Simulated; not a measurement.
Gas-phase electronic energies from the program, PBE0-D4/def2-TZVP geometries. CCSD(T)/CBS adds triple-zeta CCSD(T) − MP2 to the extrapolated MP2 energy (def2 sets, frozen cores). DFT in def2-TZVPP. One conformer a species, not always the lowest.

Consider the redistribution: `O[SiH2][SiH](F)S` + `NC(F)[SiH3]` → `NC(F)[SiH2]O` + `F[SiH]([SiH3])S`.

| level | ΔE (kcal/mol) |
| --- | --- |
| PBE0-D4 | -2.9 |
| PBE | -2.8 |
| r2SCAN | -3.2 |
| PBE0 | -3.0 |
| MP2/def2-TZVPP | -3.1 |
| CCSD/def2-TZVPP | -3.3 |
| HF/def2-QZVPP | -3.3 |
| CCSD/CBS(def2) | -3.1 |

**Question.** What does CCSD(T)/CBS give? (Estimate.)

**Answer.** The program gave: -3.1 kcal/mol. The listed levels differ from it by 0.2, 0.3, -0.1, 0.1, 0.0, -0.2, -0.2, 0.0 kcal/mol.

Largest T1 diagnostic among the species: 0.013.

CCSD(T)/CBS has its own doubt, a few kJ/mol and more with outer-core shells, so smaller differences from it don't rank the levels.

Wall-clock times of runs on species here: CCSD(T)/def2-TZVPP single point (4 runs), 69 s to 3.1 min each. They ran on 2 to 4 threads of Arm Neoverse V1 or Intel Xeon at 2.8 GHz. Shared hosts; development build.
